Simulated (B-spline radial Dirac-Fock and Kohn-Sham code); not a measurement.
## What relativity does to the binding energies of Hs¹¹⁺

System: Hs¹¹⁺, 1s2 2s2 2p6 3s2 3p6 3d10 4s2 4p6 4d10 4f14 5s2 5p6 5d10 5f11 6s2 6p6 (tabulated as the ground configuration, which this calculation does not bear out).

Both columns are ΔSCF binding energies of the configuration average from a radial B-spline solver: non-relativistic Hartree-Fock with a point nucleus, and Dirac-Fock with a finite nucleus and the Coulomb interaction alone, averaged over the two j levels with weights 2j+1.

| shell | Hartree-Fock (eV) | Dirac-Fock (eV) | shift (eV) | shift (%) |
| --- | --- | --- | --- | --- |
| 1s | 141066.5 | 174553.3 | +33486.83 | +23.74 |
| 2s | 25609.1 | 35173.5 | +9564.39 | +37.35 |
| 2p | 24884.5 | 28238.5 | +3354.00 | +13.48 |
| 3s | 7025.1 | 9547.3 | +2522.21 | +35.90 |
| 3p | 6659.5 | 7637.4 | +977.90 | +14.68 |
| 3d | 5983.2 | 5949.8 | -33.39 | -0.56 |
| 4s | 2116.1 | 2849.7 | +733.60 | +34.67 |
| 4p | 1936.6 | 2213.5 | +276.90 | +14.30 |
| 4d | 1601.7 | 1587.9 | -13.78 | -0.86 |
| 5s | 660.6 | 866.1 | +205.53 | +31.11 |
| 5p | 581.1 | 651.2 | +70.09 | +12.06 |
| 5d | 436.5 | 426.4 | -10.06 | -2.30 |
| 5f | 254.6 | 233.5 | -21.04 | -8.27 |
| 6s | 239.2 | 291.5 | +52.28 | +21.86 |
| 6p | 207.0 | 222.7 | +15.67 | +7.57 |

Relativity binds 1s, 2s, 2p, 3s, 3p, 4s, 4p, 5s, 5p, 6s, 6p more strongly, among those listed most of all 2s in relative terms, and 3d, 4d, 5d, 5f more weakly, because the contracted s and p shells screen the nucleus better.
